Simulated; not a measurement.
CH3Si, charge +1, singlet, at a GFN2-xTB geometry (a state made from the parent by changing its charge). Base run: B3LYP/def2-TZVP.

Here is a job for the program.
Input:
```yaml
crystal:
  periodic: [false, false, false]
  atoms:
    - {symbol: C, position_ang: [-1.13716140, 0.13829915, 0.00803847]}
    - {symbol: Si, position_ang: [0.58617086, -0.07128885, -0.00414358]}
    - {symbol: H, position_ang: [-1.81304633, -0.69659217, 0.17657780]}
    - {symbol: H, position_ang: [-1.59552052, 1.11113481, -0.15248302]}
    - {symbol: H, position_ang: [2.02514325, -0.24629361, -0.01431551]}
basis:
  gaussian:
    orbitals: def2-TZVP
hamiltonian:
  xc: b3lyp
total_charge: 1
```

Variants of this job, named by their change:

| change | ΔE vs base (mEh) |
|---|---|
| base | 0.000 |
| lower_state_search = off | 0.000 |
| accuracy = high | -0.006 |
| point_charge = charge:1.0 position_ang:3.0726, 2.7623, -3.182 | 104.3 |
| final_grid = 6, 12, 29 | -0.001 |
| final_grid = 10, 20, 41 | 0.000 |
| fitting.mean_field = cc-pVTZ-JKFIT | -0.011 |
| point_charge = charge:0.5 position_ang:3.6719, 1.3441, -3.3629 | 54.020 |
| point_charge = charge:-1.0 position_ang:1.4699, 1.2713, 4.9562 | -98.180 |
| lower_state_search = light | 0.000 |
| final_grid = 4, 8, 17 | 0.043 |
